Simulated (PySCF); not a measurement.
In(F)2(Cl)(SH2) (ClF2H2InS), SMILES S.[F][In]([F])[Cl] (of its parts, which are bonded in the computed structure), neutral, multiplicity 1.

Geometry: PBE0-D3(BJ)/def2-SVP. The structure was generated by enumeration; whether it is a known compound was not checked. The def2 effective core potentials stand for the cores of In; spin–orbit coupling is left out.

Two levels are set side by side: TDA-PBE/def2-SVPD (PySCF) and TDA-M06-2X/def2-SVPD (PySCF). Vertical, same geometry. The lowest singlet is HOMO→LUMO 98 % with PBE and HOMO−1→LUMO 93 % with the other functional; states are paired by order. Differences are taken from unrounded values.

```
quantity                               TDA-M06-2X
-------------------------------------  ----------
lowest singlet excitation (eV)               5.94
lowest triplet excitation (TDA) (eV)         5.55
first bright state (f over 0.05) (eV)        6.98
its oscillator strength                      0.28
```

**Question.** What does TDA-PBE give, and how far is it from TDA-M06-2X? (Estimate from the structure and the level; the computed values follow.)

**Answer.** 
| quantity | TDA-PBE | TDA-PBE minus TDA-M06-2X |
|---|---|---|
| lowest singlet excitation (eV) | 4.72 | -1.22 |
| lowest triplet excitation (TDA) (eV) | 4.34 | -1.20 |
| first bright state (f over 0.05) (eV) | 5.21 | -1.76 |
| its oscillator strength | 0.12 | -0.16 |

A lower first singlet is the usual sign of a functional without exact exchange. Differences between two approximate levels are no errors against the true value.

Rough cost on one machine, each run with all the roots and properties that it gave: TDA-M06-2X against TDA-PBE about 7 times.
